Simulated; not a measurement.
Consider the ligand exchange at a B–N bond: `CBNBN` + `N[SiH](O)F` → `CBO[SiH](N)F` + `NBN`.

Isolated molecules relaxed with PBE0-D4/def2-TZVP; ΔE leaves out vibrations. CCSD(T)/CBS is the MP2 limit (def2-TZVPP, def2-QZVPP) plus CCSD(T) − MP2 in def2-TZVPP, frozen cores. This one scheme is used for every species. Functionals use def2-TZVPP. Each species was taken in one conformer, which may not be the lowest.

Task: Is it downhill or uphill in electronic energy at CCSD(T)/CBS, and by how much? (Best estimate.)

Result: the program gave: Downhill: ΔE = -11.5 kJ/mol.

Task: What do these levels give: ωB97M-V, PBE, r2SCAN, PBE0, MP2/def2-TZVPP, CCSD(T)/def2-TZVPP? (Estimate.)

Result: The calculation gave: ωB97M-V -14.1, PBE -11.2, r2SCAN -13.9, PBE0 -12.1, MP2/def2-TZVPP -10.8, CCSD(T)/def2-TZVPP -11.5 kJ/mol.

Largest T1 diagnostic among the species: 0.012.

In def2-TZVPP, CCSD(T) changes the Hartree–Fock value by +12.7 kJ/mol (the triples alone add +1.8 kJ/mol) and MP2 changes it by +13.4 kJ/mol.

Wall times of runs on species here: PBE0-D4/def2-TZVP vibrational analysis (3 runs), 71 to 87 s each. They ran on 2 to 4 threads of AMD EPYC 7R13 (where recorded). Some shared hosts; development build.
